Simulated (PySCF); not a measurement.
CH3ClF2SSi (SMILES CS[Si](F)(F)Cl), singlet, geometry from GFN2-xTB; TPSS/6-31G (PySCF).

A correct input:

Input for PySCF:
```python
from pyscf import gto, scf, dft

mol = gto.M(
    atom='''
C    -2.448879   -0.071136   -0.468875
S    -1.141275    1.209124   -0.481910
Si    0.567850    0.027731   -0.091478
F     0.931868   -0.894907   -1.347071
F     1.823600    1.001969   -0.042193
Cl    0.489920   -1.139387    1.512851
H    -3.384786    0.449647   -0.638719
H    -2.270639   -0.783423   -1.267188
H    -2.468663   -0.567612    0.495333
''',
    basis='6-31g',
    charge=0,
    spin=0,
    verbose=4,
)

mf = dft.RKS(mol)
mf.xc = 'tpss'
mf.kernel()
```

It converges to -1387.52425 Eh.

Edit:
```diff
 mf = dft.RKS(mol)
-mf.xc = 'tpss'
+mf.xc = 'tpss,'
 mf.kernel()
```

Problem. What happens when this is run?

Solution. A comma was put behind the name, which keeps the exchange part alone. The run ends without an error, but with the wrong result: -1384.76895 Eh against -1387.52425 Eh for the correct input (2.76 Eh). Signs: functional in use tpss, in place of tpss.

Edit:
```diff
 mf = dft.RKS(mol)
-mf.xc = 'tpss'
+mf.xc = ',tpss'
 mf.kernel()
```

Problem. What does the program do after this edit?

Solution. A comma was put ahead of the name, which keeps the correlation part alone. The run ends without an error, but with the wrong result: -1289.29546 Eh against -1387.52425 Eh for the correct input (98.23 Eh). Signs: functional in use ,tpss in place of tpss.
